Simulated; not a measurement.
Er3+, 65 electrons, occupied as [Kr] 4d10 4f12 5s2 5p5 (not the ground configuration). Method: scalar-relativistic Kohn-Sham, exchange-only B88, spin-unpolarised, spherical densities, finite nucleus; Fermi nuclear charge, rms radius 5.2516 fm; computed with a radial shooting solver on a logarithmic mesh with Libxc functionals.

Normalised radial functions P(r) = r R(r), r in bohr:

r	4p
0.002864	0.0193
0.004483	0.0408
0.007016	0.0844
0.01107	0.1699
0.01733	0.3128
0.02712	0.5037
0.04279	0.6300
0.06697	0.4125
0.1048	-0.3187
0.1641	-0.9171
0.2589	-0.1079
0.4051	1.3764
0.6341	1.3237
1	0.3884
1.566	0.0336
2.451	0.0005
3.836	0.0000
6.053	0.0000
9.473	0.0000

4p: eigenvalue -341.75 eV, 2 radial nodes at r = 0.0887, 0.267 bohr, <r> = 0.539 bohr, 90 % of the charge inside 0.785 bohr.

Cost: the run behind this took 0.15 s on one thread of Arm Neoverse V2. The host was shared with other jobs, which can slow a run.
